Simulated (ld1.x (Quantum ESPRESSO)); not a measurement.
**Pseudopotential generation for La (Z = 57): PAW, PW91, fully relativistic.**

ld1.x (Quantum ESPRESSO) 7.5 was run on this input:

```
&input
   title='La', zed=57., rel=2, dft='PW91', iswitch=3,
   config='[Xe] 4f0 5d1 6s0 6p0', rel_dist='average',
   nld=7, rlderiv=3.35, eminld=-11.0, emaxld=5.0, deld=0.04
 /
 &inputp
   pseudotype=3, lpaw=.true., tm=.true., lloc=-1, rcloc=2.15,
   nlcc=.true., new_core_ps=.true., rcore=0.65,
   which_augfun='BESSEL', rmatch_augfun=0.75,
   file_pseudopw='La.UPF', file_wfcaegen='ae.wfc', file_wfcncgen='nc.wfc', file_beta='beta', file_chi='chi', file_wfcusgen='us.wfc'
 /
8
5S  1  0   2.00   0.00  1.95  2.20  0.0
6S  2  0   0.00   0.00  1.95  2.20  0.0
5P  2  1   6.00   0.00  2.30  3.10  0.0
6P  3  1   0.00   0.00  2.30  3.10  0.0
4D  3  2  10.00   0.00  1.00  1.20  0.0
5D  4  2   1.00   0.00  1.00  1.20  0.0
4F  4  3   0.00   0.00  0.70  0.90  0.0
4F  4  3   0.00  -0.90  0.70  0.90  0.0
 &test
   configts(1)='4d10 4f0 5s2 5p6 5d1 6s0 6p0'
 /
```

Command:

```bash
ld1.x < La.in > La.out
```

Output (shortened: banner, matrices, multipoles, cross overlaps and the repeated all-electron block are left out):

```
Program LD1 v.7.5
     --------------------------- All-electron run ----------------------------

     La
     dirac relativistic calculation

     atomic number is 57.00
     dft =PW91   lsd =0 sic =0 latt =0  beta=0.20 tr2=1.0E-14
     Exchange-correlation= PW91
                           (   1   4   2   2   0   0   0)
     mesh =1253 r(mesh) = 100.17801 a.u. xmin = -7.00 dx = 0.01250
     1 Ry =  13.60569312 eV, c = 137.03599908

     n l j   nl                  e(Ry)          e(Ha)          e(eV)
     Spin orbit split results
     1 0 0.5 1S 1( 2.00)     -2847.1011     -1423.5506    -38736.7842
     2 0 0.5 2S 1( 2.00)      -453.8426      -226.9213     -6174.8438
     2 1 0.5 2P 1( 2.00)      -428.0881      -214.0440     -5824.4350
     2 1 1.5 2P 1( 4.00)      -397.7120      -198.8560     -5411.1478
     3 0 0.5 3S 1( 2.00)       -97.8099       -48.9050     -1330.7715
     3 1 0.5 3P 1( 2.00)       -86.9518       -43.4759     -1183.0398
     3 1 1.5 3P 1( 4.00)       -81.0322       -40.5161     -1102.4990
     4 0 0.5 4S 1( 2.00)       -20.4995       -10.2498      -278.9102
     4 1 0.5 4P 1( 2.00)       -16.5044        -8.2522      -224.5542
     4 1 1.5 4P 1( 4.00)       -15.2436        -7.6218      -207.3997
     3 2 1.5 3D 1( 4.00)       -62.0090       -31.0045      -843.6748
     3 2 2.5 3D 1( 6.00)       -60.7425       -30.3713      -826.4442
     5 0 0.5 5S 1( 2.00)        -3.7894        -1.8947       -51.5579
     5 1 0.5 5P 1( 2.00)        -2.7004        -1.3502       -36.7407
     5 1 1.5 5P 1( 4.00)        -2.5129        -1.2564       -34.1897
     4 2 1.5 4D 1( 4.00)        -8.6940        -4.3470      -118.2881
     4 2 2.5 4D 1( 6.00)        -8.4751        -4.2376      -115.3099
     4 3 2.5 4F 1( 0.00)        -1.2657        -0.6328       -17.2203
     4 3 3.5 4F 1( 0.00)        -1.2450        -0.6225       -16.9396
     5 2 1.5 5D 1( 0.40)        -1.0940        -0.5470       -14.8853
     5 2 2.5 5D 1( 0.60)        -1.0762        -0.5381       -14.6419
     6 0 0.5 6S 1( 0.00)        -1.0011        -0.5006       -13.6210
     6 1 0.5 6P 1( 0.00)        -0.7626        -0.3813       -10.3758
     6 1 1.5 6P 1( 0.00)        -0.7349        -0.3675        -9.9990
     Averaged results
     1 0     1S 1( 2.00)     -2847.1011     -1423.5506    -38736.7842
     2 0     2S 1( 2.00)      -453.8426      -226.9213     -6174.8438
     2 1     2P 1( 6.00)      -407.8374      -203.9187     -5548.9102
     3 0     3S 1( 2.00)       -97.8099       -48.9050     -1330.7715
     3 1     3P 1( 6.00)       -83.0054       -41.5027     -1129.3459
     4 0     4S 1( 2.00)       -20.4995       -10.2498      -278.9102
     4 1     4P 1( 6.00)       -15.6639        -7.8319      -213.1179
     3 2     3D 1(10.00)       -61.2491       -30.6245      -833.3365
     5 0     5S 1( 2.00)        -3.7894        -1.8947       -51.5579
     5 1     5P 1( 6.00)        -2.5754        -1.2877       -35.0400
     4 2     4D 1(10.00)        -8.5627        -4.2813      -116.5012
     4 3     4F 1( 0.00)        -1.2539        -0.6269       -17.0599
     5 2     5D 1( 1.00)        -1.0833        -0.5417       -14.7393
     6 0     6S 1( 0.00)        -1.0011        -0.5006       -13.6210
     6 1     6P 1( 0.00)        -0.7441        -0.3721       -10.1246

     final scf error:  9.3E-15 reached in  32 iterations

     Etot =  -16995.979162 Ry,   -8497.989581 Ha, -231242.076797 eV

     Ekin =   18189.805499 Ry,    9094.902750 Ha,  247484.911593 eV
     Encl =  -41297.341736 Ry,  -20648.670868 Ha, -561878.958460 eV
     Eh   =    6520.973847 Ry,    3260.486923 Ha,   88722.369021 eV
     Exc  =    -409.416771 Ry,    -204.708386 Ha,   -5570.398950 eV

     normalization and overlap integrals

     s(1S/1S) =  1.000000  <r> =   0.0251  <r2> =    0.0009  r(max) =   0.0161
     s(2S/2S) =  1.000000  <r> =   0.1070  <r2> =    0.0136  r(max) =   0.0914
     s(2P/2P) =  1.000000  <r> =   0.0899  <r2> =    0.0100  r(max) =   0.0694
     s(2P/2P) =  1.000000  <r> =   0.0960  <r2> =    0.0112  r(max) =   0.0748
     s(3S/3S) =  1.000000  <r> =   0.2848  <r2> =    0.0928  r(max) =   0.2610
     s(3P/3P) =  1.000000  <r> =   0.2747  <r2> =    0.0877  r(max) =   0.2483
     s(3P/3P) =  1.000000  <r> =   0.2867  <r2> =    0.0953  r(max) =   0.2578
     s(4S/4S) =  1.000000  <r> =   0.6541  <r2> =    0.4828  r(max) =   0.6108
     s(4P/4P) =  1.000000  <r> =   0.6745  <r2> =    0.5174  r(max) =   0.6184
     s(4P/4P) =  1.000000  <r> =   0.7015  <r2> =    0.5594  r(max) =   0.6421
     s(3D/3D) =  1.000000  <r> =   0.2577  <r2> =    0.0785  r(max) =   0.2085
     s(3D/3D) =  1.000000  <r> =   0.2615  <r2> =    0.0806  r(max) =   0.2111
     s(5S/5S) =  1.000000  <r> =   1.5534  <r2> =    2.7076  r(max) =   1.4112
     s(5P/5P) =  1.000000  <r> =   1.7364  <r2> =    3.4048  r(max) =   1.5403
     s(5P/5P) =  1.000000  <r> =   1.8120  <r2> =    3.7073  r(max) =   1.5991
     s(4D/4D) =  1.000000  <r> =   0.7619  <r2> =    0.6733  r(max) =   0.6666
     s(4D/4D) =  1.000000  <r> =   0.7715  <r2> =    0.6903  r(max) =   0.6750
     s(4F/4F) =  1.000000  <r> =   1.1456  <r2> =    1.7180  r(max) =   0.7367
     s(4F/4F) =  1.000000  <r> =   1.1565  <r2> =    1.7530  r(max) =   0.7460
     s(5D/5D) =  1.000000  <r> =   2.5750  <r2> =    7.6652  r(max) =   2.1053
     s(5D/5D) =  1.000000  <r> =   2.6113  <r2> =    7.8811  r(max) =   2.1586
     s(6S/6S) =  1.000000  <r> =   3.7882  <r2> =   15.9815  r(max) =   3.4279
     s(6P/6P) =  1.000000  <r> =   4.4149  <r2> =   21.6466  r(max) =   4.0835
     s(6P/6P) =  1.000000  <r> =   4.5513  <r2> =   22.9799  r(max) =   4.2395

     ------------------------ End of All-electron run ------------------------

     --------------------- Generating PAW atomic setup --------------------

      Generating local potential from pseudized AE potential:
      Matching radius rcloc =   2.1500

      Local pseudo, rcloc= 2.132 Estimated cut-off energy=     5.22 Ry

      Computing core charge for nlcc:

       r > 0.65 : true rho core
      Core charge pseudized with two Bessel functions
      Integrated core pseudo-charge :  11.54

     Fully relativistic calculation: |psi|^2

     Wfc 5S LC norm =  0.99979949 SC norm =  0.00020048 missing  0.00000003
     Speed at rcutus      0.449 a.u.,  v/c =  0.003274,  (v/c)^2 = -0.00001072

     Wfc 6S LC norm =  0.99996124 SC norm =  0.00003660 missing  0.00000216
     Speed at rcutus      0.356 a.u.,  v/c =  0.002600,  (v/c)^2 =  0.00000676

     Wfc 5P LC norm =  0.99983909 SC norm =  0.00016086 missing  0.00000005
     Speed at rcutus      0.245 a.u.,  v/c =  0.001785,  (v/c)^2 = -0.00000319

     Wfc 5P LC norm =  0.99985135 SC norm =  0.00014844 missing  0.00000021
     Speed at rcutus      0.249 a.u.,  v/c =  0.001820,  (v/c)^2 = -0.00000331

     Wfc 6P LC norm =  0.99997112 SC norm =  0.00002847 missing  0.00000041
     Speed at rcutus      0.441 a.u.,  v/c =  0.003219,  (v/c)^2 =  0.00001036

     Wfc 6P LC norm =  0.99997253 SC norm =  0.00002395 missing  0.00000352
     Speed at rcutus      0.408 a.u.,  v/c =  0.002974,  (v/c)^2 =  0.00000885

     Wfc 4D LC norm =  0.99935941 SC norm =  0.00064059 missing  0.00000000
     Speed at rcutus      0.591 a.u.,  v/c =  0.004312,  (v/c)^2 =  0.00001859

     Wfc 4D LC norm =  0.99937248 SC norm =  0.00062752 missing  0.00000000
     Speed at rcutus      0.671 a.u.,  v/c =  0.004893,  (v/c)^2 =  0.00002394

     Wfc 5D LC norm =  0.99992538 SC norm =  0.00007455 missing  0.00000006
     Speed at rcutus      0.856 a.u.,  v/c =  0.006247,  (v/c)^2 =  0.00003903

     Wfc 5D LC norm =  0.99992735 SC norm =  0.00007029 missing  0.00000235
     Speed at rcutus      0.805 a.u.,  v/c =  0.005876,  (v/c)^2 =  0.00003453

     Wfc 4F LC norm =  0.99968826 SC norm =  0.00031173 missing  0.00000000
     Speed at rcutus      3.562 a.u.,  v/c =  0.025992,  (v/c)^2 =  0.00067558

     Wfc 4F LC norm =  0.99969260 SC norm =  0.00030724 missing  0.00000016
     Speed at rcutus      3.555 a.u.,  v/c =  0.025941,  (v/c)^2 =  0.00067296
      Wfc-us  5S rcutus= 2.186  Estimated cut-off energy=    11.18 Ry
      Wfc-us  6S rcutus= 2.186  Estimated cut-off energy=    21.62 Ry
      Wfc-us  5P rcutus= 3.102  Estimated cut-off energy=     9.17 Ry
      Wfc-us  5P rcutus= 3.102  Estimated cut-off energy=     9.09 Ry
      Wfc-us  6P rcutus= 3.102  Estimated cut-off energy=    17.26 Ry
      Wfc-us  6P rcutus= 3.102  Estimated cut-off energy=    17.09 Ry
      Wfc-us  4D rcutus= 1.200  Estimated cut-off energy=    84.44 Ry
      Wfc-us  4D rcutus= 1.200  Estimated cut-off energy=    84.28 Ry
      Wfc-us  5D rcutus= 1.200  Estimated cut-off energy=   147.86 Ry
      Wfc-us  5D rcutus= 1.200  Estimated cut-off energy=   147.21 Ry
      Wfc-us  4F rcutus= 0.911  Estimated cut-off energy=   185.31 Ry
      Wfc-us  4F rcutus= 0.911  Estimated cut-off energy=   185.24 Ry
      Wfc-us  4F rcutus= 0.911  Estimated cut-off energy=   186.37 Ry
      Wfc-us  4F rcutus= 0.911  Estimated cut-off energy=   186.22 Ry

     Required augmentation: BESSEL   radius:    0.750000
     Suggested rho cutoff for augmentation: 270.95 Ry

     Estimated PAW energy = -737.443518 Ryd

     ------------------- End of pseudopotential generation -------------------

     Computing logarithmic derivative in   3.36429
     Computing logarithmic derivative in   3.36429
     Computing the partial wave expansion
     R is outside the sphere for l=    0 j= 0.50
     R is outside the sphere for l=    0 j= 0.50
     R is outside the sphere for l=    1 j= 0.50
     R is outside the sphere for l=    1 j= 0.50
     R is outside the sphere for l=    1 j= 1.50
     R is outside the sphere for l=    1 j= 1.50
     R is outside the sphere for l=    2 j= 1.50
     R is outside the sphere for l=    2 j= 1.50
     R is outside the sphere for l=    2 j= 2.50
     R is outside the sphere for l=    2 j= 2.50
     R is outside the sphere for l=    3 j= 2.50
     R is outside the sphere for l=    3 j= 2.50
     R is outside the sphere for l=    3 j= 3.50
     R is outside the sphere for l=    3 j= 3.50

     ---------------------- Testing the pseudopotential ----------------------

     La
     dirac relativistic calculation

     atomic number is 57.00   valence charge is 21.00
     dft = SLA  PW   GGX  GGC   lsd =0 sic =0 latt =0  beta=0.20 tr2=1.0E-14
     mesh =1253 r(mesh) = 100.17801 xmin = -7.00 dx = 0.01250

     n l  j  nl             e AE (Ry)       e PS (Ry)    De AE-PS (Ry)
     3 2 1.5 4D   1( 4.00)       -8.69401       -8.69401       -0.00000
     3 2 2.5 4D   1( 6.00)       -8.47512       -8.47512       -0.00000
     4 3 2.5 4F   1( 0.00)       -1.26567       -1.26567       -0.00000
     4 3 3.5 4F   1( 0.00)       -1.24504       -1.24504       -0.00000
     1 0 0.5 5S   1( 2.00)       -3.78943       -3.78943       -0.00000
     2 1 0.5 5P   1( 2.00)       -2.70039       -2.70039       -0.00000
     2 1 1.5 5P   1( 4.00)       -2.51290       -2.51289       -0.00000
     4 2 1.5 5D   1( 0.40)       -1.09405       -1.09404       -0.00001
     4 2 2.5 5D   1( 0.60)       -1.07616       -1.07617        0.00000
     2 0 0.5 6S   1( 0.00)       -1.00112       -1.00112       -0.00000
     3 1 0.5 6P   1( 0.00)       -0.76261       -0.76261        0.00000
     3 1 1.5 6P   1( 0.00)       -0.73492       -0.73492        0.00000

     eps = 5.5E-15  iter =  6

     Etot =  -16995.979162 Ry,   -8497.989581 Ha, -231242.076797 eV
     Etotps =  -737.443516 Ry,    -368.721758 Ha,  -10033.430180 eV

     Ekin =     588.033910 Ry,     294.016955 Ha,    8000.608925 eV
     Encl =   -1186.278506 Ry,    -593.139253 Ha,  -16140.141309 eV
     Ehrt =     270.217864 Ry,     135.108932 Ha,    3676.501330 eV
     Ecxc =    -409.416784 Ry,    -204.708392 Ha,   -5570.399126 eV
     (Ecc =     -29.518657 Ry,     -14.759328 Ha,    -401.621782 eV)

     ---------------------- End of pseudopotential test ----------------------
```

Generation and configuration tests took about 3.5 s on one core of a shared server CPU.

Transferability test of the new file with ld1.x, input:

```
&input
   title='La', zed=57., rel=2, dft='PW91', iswitch=2,
   config='[Xe] 4f0 5d1 6s0 6p0', rel_dist='average'
 /
 &test
   file_pseudo='La.UPF', nconf=8,
   configts(1)='4d10 4f0 5s2 5p6 5d1 6s0 6p0',
   configts(2)='4d10 4f0 5s2 5p6 5d1 6s2 6p0',
   configts(3)='4d10 4f0 5s2 5p6 5d1 6s1 6p0',
   configts(4)='4d10 4f0 5s2 5p6 5d0 6s0 6p0',
   configts(5)='4d10 4f0 5s2 5p6 5d2 6s0 6p0',
   configts(6)='4d10 4f0 5s2 5p6 5d1.5 6s1.5 6p0',
   configts(7)='4d10 4f0 5s2 5p6 5d1 6s1.5 6p0',
   configts(8)='4d10 4f0 5s1 5p6 5d1 6s2 6p0'
 /
```

```bash
ld1.x < La.test.in > La.test.out
```

Pseudopotential blocks of its output, shortened (energy terms left out):

```
     ---------------------- Testing the pseudopotential ----------------------

     n l  j  nl             e AE (Ry)       e PS (Ry)    De AE-PS (Ry)
     3 2 1.5 4D   1( 4.00)       -8.69401       -8.69401       -0.00001
     3 2 2.5 4D   1( 6.00)       -8.47512       -8.47512       -0.00000
     4 3 2.5 4F   1( 0.00)       -1.26567       -1.26567       -0.00000
     4 3 3.5 4F   1( 0.00)       -1.24504       -1.24504       -0.00000
     1 0 0.5 5S   1( 2.00)       -3.78943       -3.78943       -0.00000
     2 1 0.5 5P   1( 2.00)       -2.70039       -2.70039       -0.00000
     2 1 1.5 5P   1( 4.00)       -2.51290       -2.51289       -0.00000
     4 2 1.5 5D   1( 0.40)       -1.09405       -1.09404       -0.00001
     4 2 2.5 5D   1( 0.60)       -1.07616       -1.07617        0.00000
     2 0 0.5 6S   1( 0.00)       -1.00112       -1.00112       -0.00000
     3 1 0.5 6P   1( 0.00)       -0.76261       -0.76261        0.00000
     3 1 1.5 6P   1( 0.00)       -0.73492       -0.73492        0.00000

     eps = 1.1E-15  iter =  8

     Etot =  -16995.979162 Ry,   -8497.989581 Ha, -231242.076796 eV
     Etotps =  -737.443514 Ry,    -368.721757 Ha,  -10033.430141 eV

     ---------------------- End of pseudopotential test ----------------------
```

The test run then stopped with an error in new_paw_hamiltonian: “negative rho”.
